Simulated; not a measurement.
Results at the PBE0-D4/def2-TZVP geometry: HOMO–LUMO gap (B3LYP/def2-TZVPP) 4.94 eV; HOMO energy (ωB97M-V/def2-TZVPP) -8.68 eV; size of the dipole moment (ωB97M-V/def2-TZVPP) 1.78 D.

Q: Which molecule gave them?
A. `ClCC(Cl)Cl`
B. `Cc1ccnc2ccccc12`
C. `[BH3-]C#[N+]C`
D. `Cc1ccc2ccccc2n1`

A: D. The others give `[BH3-]C#[N+]C`: 7.55, -10.33, 6.57; `Cc1ccnc2ccccc12`: 4.85, -8.66, 2.52; `ClCC(Cl)Cl`: 8.02, -11.02, 1.24.

B3LYP here is the variant with VWN-RPA as its local correlation; programs differ in this.

Wall times of runs on species here: PBE0-D4/def2-TZVP vibrational analysis (2 runs), 62 s to 2.1 min each. They ran on 4 threads of Arm Neoverse V1. Shared hosts; development build.
